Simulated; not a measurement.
Species: the osmium ion Os2+. Configuration: [Kr] 4d10 4f14 5p6 5d6 6s2 (not the ground configuration).

All-electron calculation, Dirac Kohn-Sham, PBE, spin-unpolarised, spherical densities, finite nucleus; open shells fill j = l - 1/2 first; Fermi nuclear charge, rms radius 5.4126 fm. Program: a radial shooting solver on a logarithmic mesh with Libxc functionals.

Energy parts (eV):
total: -469966.39
kinetic: 533135.18
electron-nucleus: -1175050.62
Hartree: 181187.95
exchange-correlation: -9238.90

Orbitals (lengths in bohr, moments of r in powers of bohr; <r^-3> diverges for s and p1/2):
| orbital | occ. | eigenvalue (eV) | <r^4> | <r^-3> |
|---|---|---|---|---|
| 1s1/2 | 2 | -73770.07 | 5.127e-07 | - |
| 2s1/2 | 2 | -12866.35 | 0.00007587 | - |
| 2p1/2 | 2 | -12322.82 | 0.00004543 | - |
| 2p3/2 | 4 | -10791.55 | 0.00006779 | 17910 |
| 3s1/2 | 2 | -3018.938 | 0.002784 | - |
| 3p1/2 | 2 | -2775.119 | 0.002444 | - |
| 3p3/2 | 4 | -2441.185 | 0.003285 | 4098 |
| 3d3/2 | 4 | -2031.739 | 0.002209 | 711.5 |
| 3d5/2 | 6 | -1959.397 | 0.002417 | 599.2 |
| 4s1/2 | 2 | -662.8496 | 0.06429 | - |
| 4p1/2 | 2 | -560.3906 | 0.06954 | - |
| 4p3/2 | 4 | -481.9614 | 0.09310 | 964.0 |
| 4d3/2 | 4 | -313.5536 | 0.1158 | 148.2 |
| 4d5/2 | 6 | -299.0097 | 0.1267 | 122.1 |
| 5p1/2 | 2 | -88.2016 | 2.520 | - |
| 4f5/2 | 6 | -85.6027 | 0.2858 | 23.85 |
| 4f7/2 | 8 | -82.7660 | 0.3030 | 22.72 |
| 5p3/2 | 4 | -75.1009 | 3.494 | 159.3 |
| 5d3/2 | 4 | -31.1242 | 11.93 | 15.13 |
| 5d5/2 | 2 | -29.6730 | 13.40 | 12.25 |
| 6s1/2 | 2 | -24.0068 | 67.10 | - |

The highest occupied level is 6s1/2 at -24.007 eV. The density falls to 0.001 e/bohr^3 at r = 3.98 bohr. Summed over all electrons, <r^2> = 49.13 bohr^2, which gives a Langevin (diamagnetic) susceptibility term of -38.9 x 10^-6 cm^3/mol.

Cost: the calculation behind this took 0.21 s of wall time on one thread (processor not recorded).
